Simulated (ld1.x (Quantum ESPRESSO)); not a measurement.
# Np, TM: configuration errors across variants

- Element: Np
- Generator: ld1.x (Quantum ESPRESSO) 7.5
- Type: norm-conserving Troullier–Martins (Kleinman–Bylander form)
- Functional: PBE
- Relativity: fully relativistic
- Frozen core: [Xe] 4f14 5d10
- Valence charge: 15
- Reference configuration: 5f4 6s2 6p6 6d1 7s0 7p0 (charge +2)
- Partial waves: 6p (bound): rc 1.65 bohr; 6d (bound): rc 2.95 bohr; 5f (bound): rc 1.15 bohr; 6s (bound): rc 1.55 bohr
- Local potential: the s channel
- Core correction: Bessel-smoothed model core, default radius (core density twice the valence density)

Open shells are filled in proportion to 2j + 1 (rel_dist='average').

All-electron excitation energies from the reference (eV): (1) 5f4 6s2 6p6 6d1 7s2 7p0 -19.082; (2) 5f4 6s2 6p6 6d1 7s1 7p0 -12.255; (3) 5f4 6s2 6p6 6d0 7s0 7p0 18.318; (4) 5f5 6s2 6p6 6d0 7s2 7p0 -19.890; (5) 5f5 6s2 6p6 6d1 7s0 7p0 -11.586; (6) 5f3 6s2 6p6 6d1 7s2 7p0 -9.705.

Tests that are not counted but printed errors over 1 eV. “base”: 5f4 6s2 6p6 6d1 7s0 7p1 (solver errors, printed error -4.3 eV). “wave 6d (bound): rc 2.95 bohr becomes 6d (bound): rc 2.08 bohr”: 5f4 6s2 6p6 6d1 7s0 7p1 (solver errors, printed error -4.3 eV). “wave 6d (bound): rc 2.95 bohr becomes 6d (bound): rc 2.44 bohr”: 5f4 6s2 6p6 6d1 7s0 7p1 (solver errors, printed error -4.3 eV). “wave 6d (bound): rc 2.95 bohr becomes 6d (bound): rc 2.68 bohr”: 5f4 6s2 6p6 6d1 7s0 7p1 (solver errors, printed error -4.3 eV). “wave 6d (bound): rc 2.95 bohr becomes 6d (bound): rc 3.20 bohr”: 5f4 6s2 6p6 6d1 7s0 7p1 (solver errors, printed error -4.3 eV).

Errors AE − PS in meV (a dash: test not solved or not reliable):

```tsv
change	(1)	(2)	(3)	(4)	(5)	(6)	bound ghosts
base	+144	+93	-8.4	+32	-43	+210	not determined
wave 6d (bound): rc 2.95 bohr becomes 6d (bound): rc 2.08 bohr	+144	+93	-7.0	+25	-46	+209	not determined
wave 6d (bound): rc 2.95 bohr becomes 6d (bound): rc 2.44 bohr	+144	+93	-7.3	+24	-46	+209	not determined
wave 6d (bound): rc 2.95 bohr becomes 6d (bound): rc 2.68 bohr	+144	+93	-7.5	+27	-45	+210	not determined
wave 6d (bound): rc 2.95 bohr becomes 6d (bound): rc 3.20 bohr	+144	+93	-9.3	+34	-42	+211	not determined
wave 6d (bound): rc 2.95 bohr becomes 6d (bound): rc 3.60 bohr	+144	+93	-8.0	+32	-43	+211	not determined
wave 6d (bound): rc 2.95 bohr becomes 6d (bound): rc 4.44 bohr	+135	+90	+22	-18	-61	+204	not determined
```

(1) Give the same row for: wave 6d (bound): rc 2.95 bohr becomes 6d (bound): rc 4.04 bohr.

Results:

(1) +142, +92, +0.5, +17, -49, +208; bound ghosts: not determined. Not counted: 5f4 6s2 6p6 6d1 7s0 7p1 (solver errors, printed error -4.3 eV).

Cost: 8 timed runs behind this took 3.7 to 5.7 s of wall time each (median 3.8 s), on one thread (processor not recorded).
